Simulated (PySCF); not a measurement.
Species: NbCpOF2, C5H5F2NbO (singlet state).
Bonds: Nb1–C2, Nb1–C3, Nb1–C4, Nb1–C5, Nb1–C6, Nb1–O12, Nb1–F13, Nb1–F14, C2–C3, C2–C6, C3–C4, C4–C5, C5–C6. Hydrogens: H7 on C2; H8 on C3; H9 on C4; H10 on C5; H11 on C6.

Method used: PBE0-D3(BJ)/def2-SVP geometry optimisation, gas phase, def2 core potentials past Kr (PySCF 2.14.0).

Problem. List the bond lengths, angles and torsions at this level.

Solution. 
```json
{"bond": "Nb1–C2", "length (bohr)": "4.828"}
{"bond": "Nb1–C3", "length (bohr)": "4.725"}
{"bond": "Nb1–C4, Nb1–C5", "length (bohr)": "4.574"}
{"bond": "Nb1–C6", "length (bohr)": "4.698"}
{"bond": "Nb1–O12", "length (bohr)": "3.202"}
{"bond": "Nb1–F13, Nb1–F14", "length (bohr)": "3.553"}
{"bond": "C2–C3 and 4 like bonds", "length (bohr)": "2.678"}
{"bond": "C2–H7 and 4 like bonds", "length (bohr)": "2.059"}
```

Bonds in one row agree within 0.02 bohr and their mean is given. A selection of angles:
```json
{"angle": "C2–Nb1–C3", "degrees": "32.4"}
{"angle": "C2–Nb1–C4", "degrees": "54.9"}
{"angle": "C2–Nb1–C6", "degrees": "32.6"}
{"angle": "C2–Nb1–O12", "degrees": "144.0"}
{"angle": "C2–Nb1–F13", "degrees": "97.1"}
{"angle": "C2–Nb1–F14", "degrees": "94.4"}
{"angle": "C3–Nb1–O12", "degrees": "123.1"}
{"angle": "C3–Nb1–F13", "degrees": "83.0"}
{"angle": "C3–Nb1–F14", "degrees": "126.5"}
{"angle": "C4–Nb1–O12", "degrees": "92.1"}
{"angle": "C4–Nb1–F13", "degrees": "104.1"}
{"angle": "C4–Nb1–F14", "degrees": "139.1"}
{"angle": "C5–Nb1–O12", "degrees": "90.0"}
{"angle": "C5–Nb1–F13", "degrees": "136.8"}
{"angle": "C5–Nb1–F14", "degrees": "107.9"}
{"angle": "C6–Nb1–O12", "degrees": "119.3"}
{"angle": "C6–Nb1–F13", "degrees": "129.7"}
{"angle": "O12–Nb1–F13", "degrees": "105.5"}
{"angle": "F13–Nb1–F14", "degrees": "106.3"}
{"angle": "Nb1–C2–C3", "degrees": "71.7"}
{"angle": "Nb1–C2–H7", "degrees": "120.0"}
{"angle": "C3–C2–C6", "degrees": "107.8"}
{"angle": "C3–C2–H7", "degrees": "126.1"}
{"angle": "Nb1–C3–C2", "degrees": "75.9"}
{"angle": "Nb1–C3–C4", "degrees": "70.2"}
{"angle": "Nb1–C3–H8", "degrees": "118.3"}
{"angle": "Nb1–C4–C5", "degrees": "72.9"}
{"angle": "Nb1–C4–H9", "degrees": "115.9"}
```

Dihedral angles: C2–Nb1–C4–C3 -36° (synclinal); C2–Nb1–C5–C4 -77° (synclinal). The mirror-image conformer, all signs reversed, is as good.

The C–Nb distances run from 2.420 Å (Nb1–C5) to 2.555 Å (Nb1–C2), a spread of 0.135 Å. Nb1 (niobium bonded to 5 C, 2 F and O) has angles from 32.4° to 144.0°.

Point group: near Cs, missed by 0.18 Å at most; the miss may be what the optimiser left on a soft mode. No frequency check.

Time and hardware: the PBE0-D3(BJ)/def2-SVP geometry optimisation behind this (14 atoms in its input) took 12 min (wall time) on one thread of Intel Xeon at 2.5 GHz, with a peak memory of 0.77 GiB. The host was shared, so the time is rough.
